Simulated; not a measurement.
Reactions of CH7FGeSi (`F[SiH2][CH2][GeH3]`).

Isolated molecules relaxed with PBE0-D4/def2-TZVP; ΔE leaves out vibrations. CCSD(T)/CBS is the MP2 limit (def2-TZVPP, def2-QZVPP) plus CCSD(T) − MP2 in def2-TZVPP, frozen cores. This one scheme is used for every species. def2 core potentials past Kr. For Ga, Ge, In, Zr outer-core shells are correlated without core-valence functions, which leaves a few kJ/mol of doubt a bond. Scalar relativity is left out up to krypton. One conformer a species, not always the lowest.

Question: Order these by ΔE at CCSD(T)/CBS, lowest first. (Best estimate.)
A. `F[SiH2][CH2][GeH3]` + CH₃SH → `F[SiH2]CS` + `[CH3][GeH3]`
B. `F[SiH2][CH2][GeH3]` + `CSS` → `CS[S][GeH3]` + `C[SiH2]F`
C. `F[SiH2][CH2][GeH3]` + `C[NH][GeH]([F])[Cl]` → `F[SiH2][GeH]([F])[Cl]` + `CN[CH2][GeH3]`
D. `F[SiH2][CH2][GeH3]` + `N[SiH2]S` → `N[SiH2]S[SiH2]F` + `[CH3][GeH3]`
E. `F[SiH2][CH2][GeH3]` + `[OH][Ga]([OH])[SH]` → `[OH][Ga]([SH])[SiH2]F` + `O[CH2][GeH3]`
F. `F[SiH2][CH2][GeH3]` + `[NH2][Zr]([OH])([F])[F]` → `N[SiH2][CH2][GeH3]` + `[OH][Zr]([F])([F])[F]`
G. `F[SiH2][CH2][GeH3]` + `C[O][In]([F])[Cl]` → `[F][In]([Cl])[GeH3]` + `COC[SiH2]F`
H. `F[SiH2][CH2][GeH3]` + `F[Si](F)(F)[Si](F)(F)F` → `F[SiH](F)[CH2][GeH3]` + `F[SiH](F)[Si](F)(F)F`

Answer: D (-15.3 kcal/mol), B (-13.1 kcal/mol), F (-5.6 kcal/mol), H (-0.1 kcal/mol), A (+2.4 kcal/mol), G (+10.4 kcal/mol), C (+28.0 kcal/mol), E (+42.1 kcal/mol).

Largest T1 diagnostic: 0.017, for `[OH][Zr]([F])([F])[F]`.

Wall times of runs on species here (6 to 13 atoms): PBE0-D4/def2-TZVPP single point (24 runs), 0.35 to 6.5 s each on 2 to 4 threads; CCSD(T)/def2-TZVPP single point (24 runs), 1.4 s to 5.4 min each on 2 to 4 threads, plus one NVIDIA H100 GPU for 5 of the runs. They ran on various AMD EPYC, Arm Neoverse and Intel Xeon processors (where recorded). Some hosts and some GPUs were shared, and the program was a development build.
